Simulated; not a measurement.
Values are calculated unless marked as measured or tabulated.
Species: Ba+. Configuration: [Xe] 6s0.75 5d0.25 (fractional occupations, a model configuration). Code: a radial shooting solver on a logarithmic mesh with Libxc functionals. Model: Dirac Kohn-Sham, PW91, spin-unpolarised, spherical densities, point nucleus; open shells fill j = l - 1/2 first.

X-ray form factor f0, the Fourier transform of the density (f0(0) = 55):

| sin(theta)/lambda (1/angstrom) | f0 (electrons) |
|---|---|
| 0.05 | 53.901 |
| 0.1 | 51.235 |
| 0.15 | 47.971 |
| 0.2 | 44.626 |
| 0.25 | 41.456 |
| 0.3 | 38.593 |
| 0.4 | 33.823 |
| 0.5 | 29.956 |
| 0.6 | 26.662 |
| 0.8 | 21.558 |
| 1 | 18.227 |
| 1.25 | 15.454 |
| 1.5 | 13.165 |
| 2 | 9.218 |

The run behind this took 0.22 s of wall time on one thread (processor not recorded).
